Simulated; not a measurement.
Reactions of C₂H₅ClSSi, SMILES `C=C(Cl)[SiH2]S`.

Isolated molecules relaxed with PBE0-D4/def2-TZVP; ΔE leaves out vibrations. CCSD(T)/CBS is the MP2 limit (def2-TZVPP, def2-QZVPP) plus CCSD(T) − MP2 in def2-TZVPP, frozen cores. This one scheme is used for every species, atoms too. Functionals use def2-TZVPP. Open shells (•) are unrestricted, without spin–orbit coupling. Spin–orbit coupling would lower the free atoms: a little for C, Cl, S, Si. Bonds to Se are less sure, by a few kJ/mol each and by 10 to 20 or more in all where they break to atoms, as the def2 sets lack core-valence functions. Scalar relativity is left out up to krypton. Each species was taken in one conformer, which may not be the lowest. Close contacts that the SMILES don't draw, and that count in the energies: Cl···B 2.14 Å in `S[SiH2]BCCl`.

```tsv
reaction	B2PLYP (kJ/mol)	r2SCAN-D4 (kJ/mol)
`C=C(Cl)[SiH2]S` + `C[SeH]` → `C[Se][SiH2]S` + `C=CCl`	-63	-66
`C=C(Cl)[SiH2]S` + `OCS` → `OCS[SiH2]S` + `C=CCl`	-69	-76
`C=C(Cl)[SiH2]S` → 2 C• + Cl• + 5 H• + S• + Si•	3452	3523
`C=C(Cl)[SiH2]S` + `OCS` → `SCO[SiH2]S` + `C=CCl`	-105	-103
`C=C(Cl)[SiH2]S` + CH₃OH → `C=C(Cl)OC` + `[SiH3]S`	49	45
`C=C(Cl)[SiH2]S` + `BNC` → `BN(C)[SiH2]S` + `C=CCl`	-30	-28
`C=C(Cl)[SiH2]S` → `C=C(Cl)S[SiH3]`	52	50
`C=C(Cl)[SiH2]S` → `C=C(S)Cl` + `[SiH2]`	336	361
`C=C(Cl)[SiH2]S` + SiH₄ → `C=C(Cl)[SiH2][SiH3]` + H₂S	60	56
`C=C(Cl)[SiH2]S` + `BCCl` → `S[SiH2]BCCl` + `C=CCl`	9	-3
```

Question: Give the CCSD(T)/CBS values in the same order. (Estimate.)

Answer: the program gave: -65, -69, 3505, -101, 59, -31, 53, 345, 58, 4 kJ/mol.

Largest T1 diagnostic: 0.014, for `[SiH2]`.

Wall-clock times of runs on species here (3 to 13 atoms): PBE0-D4/def2-TZVPP single point (20 runs), 0.25 to 4.8 s each; CCSD(T)/def2-QZVPP single point (5 runs), 2.1 to 87 s each; MP2/def2-QZVPP single point (15 runs), 4.6 to 45 s each; PBE0-D4/def2-TZVP vibrational analysis (12 runs), 0.9 s to 3.1 min each. They ran on 2 to 4 threads of various AMD EPYC, Arm Neoverse and Intel Xeon processors (where recorded). Some hosts were shared, so the times are rough. The program was a development build.
